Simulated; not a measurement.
Exchange energies: the exact (Fock) value of the Kohn-Sham orbitals and density-functional approximations, in hartree. Species: Pd31+ [Ne] 3s2 3p3; Tl2+ [Xe] 4f14 5d10 6s1; Cr+ [Ar] 3d5. Calculated with a radial shooting solver on a logarithmic mesh with Libxc functionals: non-relativistic Kohn-Sham, LDA (Slater exchange, Perdew-Wang correlation), spin-polarised, spherical densities, point nucleus. Every spin shell is full or empty, so the densities are truly spherical. Functionals are evaluated on that one density, not self-consistently.

| functional | Pd31+ | Tl2+ | Cr+ |
|---|---|---|---|
| exact | -87.8407 | -351.603 | -47.4894 |
| LDA | -81.665 | -338.33 | -44.396 |
| B88 | -87.916 | -351.84 | -47.610 |
| PBE | -87.421 | -350.41 | -47.366 |
| revPBE | -87.735 | -350.71 | -47.503 |
| RPBE | -87.828 | -350.83 | -47.552 |
| PW91 | -87.796 | -351.77 | -47.573 |
| OPTX | -88.247 | -358.36 | -47.783 |
| G96 | -88.102 | -353.26 | -47.694 |
| APBE | -88.315 | -352.47 | -47.838 |
| revTPSS | -87.253 | -348.46 | -47.277 |
| r2SCAN | -87.766 | -350.98 | -47.561 |
| MS2 | -87.734 | -349.27 | -47.492 |

Timing: 3 timed runs behind this needed 0.16 to 0.42 s of wall time each, on one thread (processor not recorded).
